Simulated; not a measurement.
`C[B](C)[GeH3]` + `N[SiH2]CCl` → `CB(C)N` + `ClC[SiH2][GeH3]`  (redistribution)

Computed with an electronic-structure code on PBE0-D4/def2-TZVP structures; ΔE is electronic, products minus reactants. CCSD(T)/CBS is the MP2 limit (def2-TZVPP, def2-QZVPP) plus CCSD(T) − MP2 in def2-TZVPP, frozen cores. Functionals use def2-TZVPP. For Ge outer-core shells are correlated without core-valence functions, which leaves a few kJ/mol of doubt a bond. Scalar relativity is left out up to krypton. One conformer a species, not always the lowest.

```json
{"level": "r2SCAN-D4", "ΔE (kJ/mol)": "-108.2"}
{"level": "HF/def2-TZVPP", "ΔE (kJ/mol)": "-98.9"}
```

(1) What does CCSD(T)/CBS give? (Best estimate.)

Largest T1 diagnostic among the species: 0.011.

Answers

(1) The calculation gave: -104.1 kJ/mol. The listed levels differ from it by -4.1, 5.2 kJ/mol.

In def2-TZVPP, CCSD(T) changes the Hartree–Fock value by −8.6 kJ/mol (the triples alone add −1.6 kJ/mol) and MP2 changes it by −7.0 kJ/mol.

CCSD(T)/CBS has its own doubt, a few kJ/mol and more with outer-core shells, so smaller differences from it don't rank the levels.

Wall times of runs on species here (10 to 13 atoms): PBE0-D4/def2-TZVPP single point (4 runs), 2.4 to 4.4 s each; PBE0-D4/def2-TZVP vibrational analysis (3 runs), 98 s to 3.2 min each. They ran on 2 to 4 threads of Arm Neoverse V1 or Intel Xeon 6975P-C (where recorded). Some hosts were shared with other jobs. The program was a development build.
